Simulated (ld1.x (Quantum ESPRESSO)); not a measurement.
# LDA (PZ) TM semilocal dataset for technetium, scalar-relativistic all-electron reference.

Tc (Z = 43), norm-conserving Troullier–Martins (semilocal form), made with ld1.x (Quantum ESPRESSO) 7.5 (LDA (PZ), scalar-relativistic). Core [Ar] 3d10, reference 4s2 4p6 4d5 5s0 5p0 (charge +2). Waves: 4p (bound): rc 1.10 bohr; 4d (bound): rc 1.45 bohr; 4s (bound): rc 1.80 bohr. Local part: the s channel. Core correction: Bessel-smoothed model core inside 1.15 bohr.

All-electron outer shells of the reference configuration (LDA (PZ), scalar-relativistic, ld1.x):

```tsv
shell	level (eV)	outermost node (bohr)	outermost maximum (bohr)
3d	-266.49	–	0.31
4s	-89.72	0.50	0.95
4p	-61.73	0.51	1.03
4d	-22.74	0.50	1.27
5s	-18.73	1.27	2.49
5p	-13.24	1.43	2.97
```

What the tests gave:

* Cutoffs needed: 110 Ry and 140 Ry (the cutoffs (Ry, on a coarse ladder) from which the occupation-weighted sum of valence levels, in a spherical-Bessel basis at the reference potential, stays within 10 and 1 mRy of its value at 400 Ry)
* Ghost test: no extra level below or beside the all-electron valence levels (p, d, s tested); the semilocal form is local in each channel, so this says nothing of the separable form that plane-wave codes build from it (spherical-Bessel basis up to 400 Ry, 20 bohr box)
* Largest excitation error: +5929 meV (all-electron minus pseudo) for 4s1 4p6 4d5 5s2 5p0, out of 7 test configurations

Generation and tests took about 1.9 s on one core of a shared server CPU.
